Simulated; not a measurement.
Pa-, configuration [Rn] 5f2 6d2 7s2.

Calculated with a radial shooting solver on a logarithmic mesh with Libxc functionals: scalar-relativistic Kohn-Sham, PBEsol, spin-unpolarised, spherical densities, finite nucleus; Fermi nuclear charge, rms radius 5.6995 fm; hard spherical wall at 7 bohr.

Energy parts (Ry):
part                        energy
total                  -54367.5542
kinetic                 63568.9752
electron-nucleus      -137372.0086
Hartree                 20347.7501
exchange-correlation     -912.2709

Orbitals (lengths in bohr, moments of r in powers of bohr; <r^-3> diverges for s and p1/2; r(max) is where P^2 peaks):
orbital	occ.	eigenvalue (Ry)	<r>	<r^2>	r(max)	<r^-3>
1s	2	-8293.830	0.01388	0.0002703	0.008293	-
2s	2	-1543.950	0.05829	0.004043	0.04915	-
2p	6	-1288.445	0.05413	0.003592	0.04185	45320
3s	2	-387.8401	0.1503	0.02589	0.1390	-
3p	6	-316.6674	0.1543	0.02763	0.1414	10940
3d	10	-253.6147	0.1403	0.02299	0.1155	1229
4s	2	-97.56435	0.3261	0.1199	0.3097	-
4p	6	-74.28849	0.3507	0.1396	0.3305	2860
4d	10	-50.43163	0.3643	0.1527	0.3337	291.8
4f	14	-25.00728	0.3623	0.1539	0.2907	64.74
5s	2	-20.98179	0.6822	0.5200	0.6463	-
5p	6	-13.82862	0.7679	0.6617	0.7178	666.0
5d	10	-6.19986	0.9066	0.9336	0.8152	54.77
5f	2	0.45712	1.683	3.696	1.114	4.441
6s	2	-2.70894	1.512	2.555	1.383	-
6p	6	-1.01244	1.884	4.011	1.655	104.3
6d	2	0.39324	3.242	11.88	2.631	3.066
6f	0	1.04186	4.396	21.17	4.834	0.8036
7s	2	0.22821	3.828	15.90	3.670	-
7p	0	0.52381	4.276	19.65	4.426	16.83
7d	0	1.08942	4.080	19.38	5.205	3.778

The highest occupied level is 5f at 6.219 eV. The density falls to 0.001 e/bohr^3 at r = 5.55 bohr. The pressure on the wall is 4.55 GPa. Summed over all electrons, <r^2> = 111.7 bohr^2, which gives a Langevin (diamagnetic) susceptibility term of -88.5 x 10^-6 cm^3/mol.

The calculation behind this took 0.25 s (wall time) on one thread (processor not recorded).
